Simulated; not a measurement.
Reading a saddle point

A first-order saddle point of SiH4Cl3O2F, singlet, PBE0-D4/def2-TZVP, with one imaginary mode of 249i cm⁻¹:

Si1  (-0.784, 0.866, -0.265)
O2  (0.272, -0.267, -0.970)
Cl3  (-1.935, 0.943, -2.080)
Cl4  (-0.366, 2.872, -0.211)
Cl5  (-2.299, 0.113, 0.914)
H6  (1.015, -0.339, 1.228)
F7  (0.324, 0.696, 1.186)
H8  (1.121, -1.125, -0.075)
O9  (1.523, -1.262, 0.868)
H10  (-0.006, -0.451, -1.873)
H11  (1.135, -2.044, 1.277)
(Å)

Computed with an electronic-structure code (basis: def2-TZVPP and def2-QZVPP); correlated methods freeze the cores. Extrapolation: Hartree–Fock as exp(−7.88 √X), correlation as X^−2.97.

Task: Which contacts change along the imaginary mode, and what lies on either side? (Judge from chemistry; the calculation decides.)

Result: Computed: The step is SiHCl₃O ([OH][Si]([Cl])([Cl])[Cl]) + H₂O + HF → SiCl₃F ([F][Si]([Cl])([Cl])[Cl]) + H₂O + H₂O (still joined by a long Si–O bond), with the molecules in contact on both sides. Shortening one way: Si1–F7, O2–H8, H6–O9; lengthening the same way: Si1–O2, H6–F7, H8–O9.
| pair | one side (Å) | saddle (Å) | other side (Å) |
| --- | --- | --- | --- |
| Si1–F7 | 3.63 | 1.83 | 1.66 |
| O2–H8 | 4.32 | 1.50 | 1.03 |
| H6–O9 | 1.53 | 1.11 | 0.97 |
| Si1–O2 | 1.60 | 1.70 | 1.82 |
| H6–F7 | 0.97 | 1.24 | 2.04 |
| H8–O9 | 0.96 | 1.03 | 1.51 |

Task: Which side is lower, and how far does the saddle lie above each? (An estimate is asked for; the value comes from the calculation.)

Result: By the calculation: The side with Si1–O2, H6–F7, H8–O9 short is lower by 37.0 kJ/mol; the saddle lies 70.0 kJ/mol above it and 33.0 kJ/mol above the other (CCSD(T) at an estimated basis limit (MP2 extrapolated from triple and quadruple zeta, plus CCSD(T) − MP2 in triple zeta); electronic energies).

No T1 diagnostic of these runs exceeds 0.010.

Steps of this kind, hydrogen fluoride cutting a network bond, underlie vapour etching and the fluorination step of atomic layer etching.

Labels in which every atom is bracketed show which atoms are joined, not bond orders.

For scale, one of the runs: CCSD(T)/def2-TZVPP, 317 basis functions, launched by `dft run in.yaml --threads 5 --pin off --events-out ev --progress --plain --max-ram 66560MiB --backend cuda --devices 0, --max-vram 37GiB`. Time: 21 s of wall clock on 5 CPU threads of an AMD EPYC 7R13 and a share of one NVIDIA H100; the host was shared. Peak host memory: 0.83 GiB.
